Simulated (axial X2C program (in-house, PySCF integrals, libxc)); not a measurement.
# RaP⁺: from the spin-free to the two-component result

Computed with an axial X2C code built on PySCF integrals. Spin-free means the one-electron spin-free X2C Hamiltonian; two-component (2c) means X2C with spin–orbit coupling and atomic mean-field two-electron Coulomb and Gaunt terms, so the difference of the two also holds small scalar two-electron terms. Basis: Ra dyall-cv3z [15s17p11d7f1g], P dyall-v3z [8s7p2d1f] (cores contracted in-house); Gaussian nuclei, density fitting, unrestricted open shells. Masses: Ra 226.025 u, P 30.974 u.

Spin-free state: M_S = 1, Λ = 0 (beyond evenly filled blocks: π+α, π-α); fragments Ra+ + P.

```csv
level,Re (Å),ωe (cm⁻¹),De (eV),μ (D)
PBE0,3.016,233.2,1.425,-6.24
PW91,3.038,222.6,1.571,-5.32
```

Dipoles are positive if P is the positive end and refer to the centre of mass.

Two-component determinant lowest at the distance of the search:

Ω = 1 (⟨Sz⟩ = 1.00, ⟨Lz⟩ = 0.00 at PBE0); fragments Ra+ + P.

```tsv
level	Re (Å)	ωe (cm⁻¹)	De (eV)	μ (D)
PBE0	3.011	234.1	1.437	-6.19
PW91	3.033	223.6	1.584	-5.28
```

From the two tables, how do the constants change at the PBE0 level (2c against spin-free)?

At the PBE0 level Re goes down by 0.005 Å and ωe increases by 0.9 cm⁻¹; De changes by 0.012 eV.

One determinant describes the state; a PBE0 search over occupations chose it and may have missed a lower one. De is counted from the lowest determinant-based energies of the atoms at the same level, without counterpoise correction. Density functionals use the spin component along the axis (collinear). PBE0 can misorder states that lie within some tenths of an eV, so this need not be the ground state of the molecule. The nearest other spin-free determinant of the search, M_S = 0, Λ = 2, lies 0.94 eV up at the distance of the search. With several unpaired electrons one determinant need not be a pure state. Open-shell Ω = 0 determinants with evenly filled partner blocks cannot be reached by this program, so the Ω shown need not be the lowest component. This is the Ω = 1 component of a π² triplet; the 0⁺ component is not one determinant and can lie lowest.

Timing: 4 timed runs behind this (inputs of 2 atoms) took 3 to 9.5 s of wall time each, on one thread of Arm Neoverse V2. The hosts were shared, so the times are rough.
